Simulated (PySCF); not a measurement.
One ligand changed at a time: L-Au-X. Gas-phase values, no solvent. One relaxed conformer stands for each flexible species; it need not be the lowest. Multiplicities are imposed; where one is given, others were not computed.

Method: PBE-D3(BJ)/def2-TZVP // PBE-D3(BJ)/def2-SVP run with PySCF 2.14.0. 

```
species                            LUMO (eV)  coordination number  mean distance from the central atom to its bonded neighbours (Å)  HOMO–LUMO gap (eV)
---------------------------------  ---------  -------------------  ----------------------------------------------------------------  ------------------
L = CO, X = CN ([Au(CO)(CN)])          -3.95                    2                                                             1.962                3.81
L = H2O, X = F                         -2.59                    2                                                             2.028                   ?
L = H2O, X = Cl                            ?                    2                                                             2.213                3.17
L = H2O, X = OH ([Au(H2O)(OH)])        -2.20                    2                                                                 ?                2.87
L = CNH, X = CH3 ([Au(CNH)(CH3)])          ?                    2                                                             2.017                   ?
L = CNH, X = H ([Au(CNH)(H)])          -2.22                    ?                                                             1.806                3.86
```

Question: Some entries are withheld; supply them.

Answer: 
- L = H2O, X = F, HOMO–LUMO gap (eV): 3.45
- L = H2O, X = Cl, LUMO (eV): -2.70
- L = H2O, X = OH ([Au(H2O)(OH)]), mean distance from the central atom to its bonded neighbours (Å): 2.061
- L = CNH, X = CH3 ([Au(CNH)(CH3)]), LUMO (eV): -2.01
- L = CNH, X = CH3 ([Au(CNH)(CH3)]), HOMO–LUMO gap (eV): 3.79
- L = CNH, X = H ([Au(CNH)(H)]), coordination number: 2
